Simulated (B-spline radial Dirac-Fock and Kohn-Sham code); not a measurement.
## The Ac atom: differential elastic cross section for electrons at 50 eV

The computed values come from a radial B-spline solver: relativistic (Dirac) partial waves in the static field of the Dirac-Fock atom with Furness-McCarthy exchange, without polarisation or absorption potentials. Below a few hundred eV the neglected polarisation potential matters, most of all at small angles.

| θ (°) | dσ/dΩ (a₀²/sr) | Sherman function |
| --- | --- | --- |
| 0 | 237 | 0.000 |
| 1 | 236 | 0.001 |
| 2 | 232 | 0.001 |
| 3 | 226 | 0.002 |
| 5 | 208 | 0.004 |
| 7 | 184 | 0.005 |
| 10 | 142 | 0.009 |
| 15 | 77.0 | 0.016 |
| 20 | 34.2 | 0.029 |
| 25 | 12.7 | 0.046 |
| 30 | 4.10 | 0.044 |
| 40 | 0.807 | -0.361 |
| 50 | 0.582 | -0.438 |
| 60 | 0.367 | 0.155 |
| 70 | 0.615 | 0.544 |
| 80 | 0.670 | 0.542 |
| 90 | 0.189 | 0.672 |
| 100 | 0.332 | -0.599 |
| 110 | 1.90 | -0.206 |
| 120 | 3.46 | -0.102 |
| 130 | 2.89 | -0.058 |
| 140 | 0.741 | -0.016 |
| 150 | 0.521 | 0.041 |
| 160 | 4.65 | -0.005 |
| 170 | 10.9 | -0.004 |
| 180 | 13.9 | 0.000 |

Task: What integrated cross sections go with this distribution?

Result: The total elastic cross section is 62.0 a₀², the first transport cross section 24.6 a₀² and the second, weighted with (3/2) sin²θ, 17.4 a₀². The mean deflection is ⟨1 − cos θ⟩ = 0.396, and 21 % of the collisions scatter beyond 90°.

On this grid of angles the cross section has minima near 60°, 90°, 150°, from interference among the few low partial waves with large phase shifts.

Phase shifts modulo π (rad) for κ = −1 to −5: 0.506, 0.998, 1.049, 0.126, 1.113.
